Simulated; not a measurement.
Fr, configuration [Rn] 7s1 (the NIST ground configuration). All-electron calculation, Dirac Kohn-Sham, PBE, spin-unpolarised, spherical densities, point nucleus. Program: a radial shooting solver on a logarithmic mesh with Libxc functionals.

X-ray form factor f0, the Fourier transform of the density (f0(0) = 87):

| sin(theta)/lambda (1/angstrom) | f0 (electrons) |
|---|---|
| 0.05 | 85.338 |
| 0.1 | 81.706 |
| 0.15 | 77.442 |
| 0.2 | 73.053 |
| 0.25 | 68.863 |
| 0.3 | 65.011 |
| 0.4 | 58.244 |
| 0.5 | 52.401 |
| 0.6 | 47.298 |
| 0.8 | 39.087 |
| 1 | 32.888 |
| 1.25 | 26.823 |
| 1.5 | 22.139 |
| 2 | 16.397 |

Time and hardware: the run behind this took 0.27 s of wall time on one thread (processor not recorded).
